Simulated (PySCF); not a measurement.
Compound: pivaloyl fluoride, C5H9FO.
Z-matrix (Å and degrees, PBE0-D3(BJ)/def2-SVP geometry), rows numbered from 1:
```
C 
C   1  1.5251
C   2  1.5349  1  110.80
C   2  1.5348  1  110.82  3   122.27
C   2  1.5129  1  108.60  3  -118.57
O   5  1.1833  2  128.50  1     1.07
F   5  1.3465  2  111.46  1  -179.15
H   1  1.0994  2  111.17  3   177.86
H   1  1.1002  2  109.90  3   -62.06
H   1  1.0994  2  111.18  3    58.03
H   3  1.1004  2  109.45  1    60.87
H   3  1.1008  2  111.29  1   -58.35
H   3  1.0991  2  111.34  1  -179.38
H   4  1.1007  2  111.30  1    57.26
H   4  1.0990  2  111.34  1   178.30
H   4  1.1005  2  109.44  1   -61.99
```

Linear response at PBE0/def2-SVPD (PySCF, frozen core in the response, non-relativistic).

Static isotropic polarisability: 64.23 au (9.52 Å³), principal values 60.4, 63.9, 68.5 au.

(1) What is the polarisability at 1064 nm and at the sodium D line?

(2) What is the isotropic C6 coefficient between two such molecules, C6 = (3/π)∫α(iω)² dω?

(3) Which effective excitation energy ω̄ makes London's formula C6 = (3/4)α²ω̄ exact here?

(4) How many electrons N does the Slater–Kirkwood formula C6 = (3/4)·√N·α^(3/2) need to give this C6?

(5) What three-body coefficient follows from the one-pole estimate C9 = (3/4)·α·C6?

(6) What molar refraction at the D line follows from R = (4π/3)·N_A·α′, with α′ the polarisability volume?

(7) How anisotropic is the static polarisability, by Δα² = ½[(α1 − α2)² + (α2 − α3)² + (α3 − α1)²]?

(8) The lowest 6 singlets have (eV, f): 5.97, 0.003; 8.11, 0.010; 8.11, 0.003; 8.22, 0.044; 8.29, 0.004; 8.97, 0.001. What share of the static polarisability do they carry in the sum over states α = Σ f/ω²?

Answers

(1) 64.63 au at 1064 nm (+0.6 %), 65.55 au at 589.3 nm (+2.1 %). The rise at 589.3 nm is 3.33 times that at 1064 nm; a pure ω² law gives 3.26. The lowest singlet lies at 208 nm, shorter than both wavelengths.

(2) 1941 au (Eh·bohr⁶) by a ten-point quadrature over imaginary frequencies, which is 1160 eV·Å⁶ or 112 J·nm⁶/mol.

(3) ω̄ = 4·C6/(3α²) = 0.627 Eh = 17.1 eV. A one-pole form α(ω) = α/(1 − ω²/ω̄²) fitted to the 1064 nm value gives 14.9 eV.

(4) N = (4·C6/3)²/α³ = 25.3; the species has 56 electrons in all.

(5) 93500 au. This is an estimate from the two numbers above, not a computed integral.

(6) α′ = 9.71 Å³ gives R = 24.50 cm³/mol, for isolated, non-vibrating species.

(7) Δα = 7.0 au, or 0.11 of the isotropic value.

(8) 0.75 au, 1.2 % of α; the largest term, 0.49 au, is that of the state at 8.22 eV. Their oscillator strengths add up to 0.07. Higher states carry the rest.

The TDDFT PBE0/def2-SVPD run behind this (16 atoms in its input) took 30 s (wall time) on one thread of Arm Neoverse V2, with a peak memory of 0.96 GiB. The host was shared with other jobs, which can slow a run.
